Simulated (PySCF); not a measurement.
## Ionisation energy of Pu⁷⁹⁺ by level of theory

Pu⁷⁹⁺ [Ne] 3s2 3p3 (4S) → Pu⁸⁰⁺ [Ne] 3s2 3p2 (3P), as a difference of total energies. Computed with PySCF 2.14 in an uncontracted even-tempered set (16 s from 29 bohr⁻², ratio 2.5; 10 p from 37 bohr⁻², ratio 2.5; 4 d from 140 bohr⁻², ratio 2.7; 4 f from 210 bohr⁻², ratio 2.7), with the non-relativistic Hamiltonian (point nucleus). Correlated levels: outer shells: 1s2 frozen; virtual orbitals above 40 to 60 times the deepest correlated orbital energy dropped. The calculations carry no spin-orbit coupling.

| method | ionisation energy (eV) |
| --- | --- |
| UHF | 10449.3 |
| MP2 (outer shells) | 10449.0 |
| SCS-MP2 (outer shells) | 10448.5 |
| CCSD (outer shells) | 10448.1 |
| CCSD(T) (outer shells) | 10448.1 |

Spin-orbit coupling is strong in these open shells (close to jj coupling). The scalar numbers leave it out and a first-order estimate fails, so it can dominate the gap to the real levels.

The ground level that NIST lists for one species does not belong to the high-spin term computed here, so part of any gap is the choice of state.

All relativistic terms are absent from these numbers, so their closeness to the reference says little about the methods.

For comparison: 10730 ± 140 eV (theoretical estimate listed by NIST; NIST Atomic Spectra Database, ionization energies).
